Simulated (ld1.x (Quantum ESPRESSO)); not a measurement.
**revPBE ultrasoft dataset for plutonium, scalar-relativistic all-electron reference.**

ld1.x (Quantum ESPRESSO) 7.5 input, shortened:

```
&input
   title='Pu', zed=94., rel=1, dft='REVPBE', iswitch=3,
   config='[Rn] 5f6 6d0 7s1 7p0'
 /
 &inputp
   pseudotype=3, tm=.true., lloc=-2, rcloc=2.75,
   nlcc=.true., new_core_ps=.true., rcore=0.80,
   which_augfun='PSQ', rmatch_augfun_nc=.true.
 /
8
6S  1  0   2.00   0.00  1.95  2.60  0.0
7S  2  0   1.00   0.00  1.95  2.60  0.0
6P  2  1   6.00   0.00  2.70  3.70  0.0
7P  3  1   0.00   0.00  2.70  3.70  0.0
6D  3  2   0.00   0.00  2.45  4.60  0.0
6D  3  2   0.00   0.95  2.45  4.60  0.0
5F  4  3   6.00   0.00  1.30  1.45  0.0
5F  4  3   0.00   4.20  1.30  1.45  0.0
 &test
   configts(1)='5f6 6s2 6p6 6d0 7s1 7p0'
 /
```

* Cutoffs needed: 70 Ry and 110 Ry (the cutoffs (Ry, on a coarse ladder) from which the occupation-weighted sum of valence levels, in a spherical-Bessel basis at the reference potential, stays within 10 and 1 mRy of its value at 400 Ry)
* Ghost test: no extra level below or beside the all-electron valence levels (s, p, d, f tested) (spherical-Bessel basis up to 400 Ry, 20 bohr box)
* Largest excitation error: -98 meV (all-electron minus pseudo) for 5f5 6s2 6p6 6d1 7s2 7p0, out of 7 test configurations
* Lowest eigenvalue of the overlap operator: 0.07 (s channel)
* Density cutoff estimated by the generator: 370 Ry

The run behind this took 3.3 s on one thread (processor not recorded).
